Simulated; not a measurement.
Ra III, 86 electrons, occupied as [Rn]. Calculated with a radial shooting solver on a logarithmic mesh with Libxc functionals: scalar-relativistic Kohn-Sham, r2SCAN, spin-unpolarised, spherical densities, finite nucleus; meta-GGA in the generalised Kohn-Sham scheme; Fermi nuclear charge, rms radius 5.7211 fm. Some entries of the table are withheld. Estimate them.

orbital,occ.,eigenvalue (hartree),<r^2> (bohr^2)
1s,2,-3831.274,0.0002964
2s,2,-705.7607,0.004452
2p,6,-594.8946,0.003897
3s,2,-175.9191,0.02849
3p,6,-144.6509,0.03010
3d,10,-115.5272,0.02503
4s,2,-43.80387,0.1333
4p,6,-33.53288,0.1540
4d,10,-22.48759,0.1698
4f,14,-10.57076,(1)
5s,2,(2),0.6015
5p,6,-6.44263,0.7665
5d,10,(3),(4)
6s,2,-1.76502,3.160
6p,6,-1.06966,4.741

Answer. 
(1) 4f <r^2> (bohr^2): 0.1773
(2) 5s eigenvalue (hartree): -9.50491
(3) 5d eigenvalue (hartree): -3.04808
(4) 5d <r^2> (bohr^2): 1.130

Run time: the calculation behind this took 0.19 s on one thread (processor not recorded).
